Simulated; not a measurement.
Values are calculated unless marked as measured or tabulated.
Species: Co2+. Configuration: [Ar] 3d7 (the NIST ground configuration).

Code: a radial shooting solver on a logarithmic mesh with Libxc functionals. Model: non-relativistic Kohn-Sham, r2SCAN, spin-unpolarised, spherical densities, point nucleus; meta-GGA in the generalised Kohn-Sham scheme.

Energy parts (eV):
| part | energy |
|---|---|
| total | -37596.238 |
| kinetic | 37568.367 |
| electron-nucleus | -89124.755 |
| Hartree | 15555.680 |
| exchange-correlation | -1595.530 |

Orbitals (lengths in bohr, moments of r in powers of bohr; r(max) is where P^2 peaks):
orbital  occ.  eigenvalue (eV)   r(max)       <r^4>
1s          2        -7560.034  0.03751  0.00004822
2s          2        -911.0356   0.2158     0.01077
2p          6        -791.8264   0.1733    0.007974
3s          2        -122.2521   0.6762      0.8118
3p          6         -86.0651   0.6827       1.100
3d          7         -27.2183   0.6704       4.410
4s          0         -19.7775    2.132       73.17
4p          0         -13.6959    2.535       159.2

The highest occupied level is 3d at -27.218 eV. For comparison, the ionisation energy in NIST's Atomic Spectra Database is 33.5 eV (semi-empirical). In exact Kohn-Sham theory the highest level is minus the ionisation energy, but local and semilocal functionals leave it too shallow, through self-interaction and a potential that decays too fast; potentials with the right tail come closer. Summed over all electrons, <r^2> = 16.00 bohr^2, which gives a Langevin (diamagnetic) susceptibility term of -12.7 x 10^-6 cm^3/mol. The density falls to 0.001 e/bohr^3 at r = 2.98 bohr. The electron density at the nucleus is 1.336e+04 e/bohr^3.

Beside tabulated values, note that spin-unpolarised runs miss the spin-polarisation part of the exchange energy of open shells.

Timing: the run behind this needed 0.08 s (wall time) on one thread (processor not recorded).
